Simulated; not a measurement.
Reactions of C₂H₈NSb (`CC[NH][SbH2]`).

Program: an electronic-structure code. Geometries: PBE0-D4/def2-TZVP. ΔE: electronic, gas phase. CCSD(T)/CBS is the MP2 limit (def2-TZVPP, def2-QZVPP) plus CCSD(T) − MP2 in def2-TZVPP, frozen cores. This one scheme is used for every species. Double bonds are as drawn, so ΔE can hold a change between cis and trans. Elements past krypton have def2 core potentials. For Ge, Sb outer-core shells are correlated without core-valence functions, which leaves a few kJ/mol of doubt a bond. Scalar relativity is left out up to krypton. Each species was taken in one conformer, which may not be the lowest.

| reaction | CCSD(T)/CBS(def2) (kJ/mol) |
| --- | --- |
| `CC[NH][SbH2]` + HCl → `[Cl][SbH2]` + `CCN` | ? |
| `CC[NH][SbH2]` + `C/C(O)=N\[SiH3]` → `C/C(O)=[N]\[SbH2]` + `CCN[SiH3]` | 3 |
| `CC[NH][SbH2]` + `[OH][GeH]([F])[F]` → `CC[O][GeH]([F])[F]` + `[NH2][SbH2]` | 24 |
| `CC[NH][SbH2]` + `O=CO` → `CCOC=O` + `[NH2][SbH2]` | 5 |
| `CC[NH][SbH2]` + H₂O → `[OH][SbH2]` + `CCN` | ? |
| `CC[NH][SbH2]` + `C=C=N` → `C=C=[N][SbH2]` + `CCN` | -21 |

(1) Fill in the missing values. (Estimate.)

Largest T1 diagnostic: 0.016, for `O=CO`.

Results:

(1) The calculation gave: `CC[NH][SbH2]` + HCl → `[Cl][SbH2]` + `CCN`: -73.6 kJ/mol; `CC[NH][SbH2]` + H₂O → `[OH][SbH2]` + `CCN`: -4.6 kJ/mol.

Wall-clock times of runs on species here: PBE0-D4/def2-TZVP vibrational analysis (13 runs), 0.8 s to 7.9 min each. They ran on 2 to 4 threads of various AMD EPYC, Arm Neoverse and Intel Xeon processors (where recorded), plus one NVIDIA H100 GPU for one of the runs. Some shared hosts and GPUs; development build.
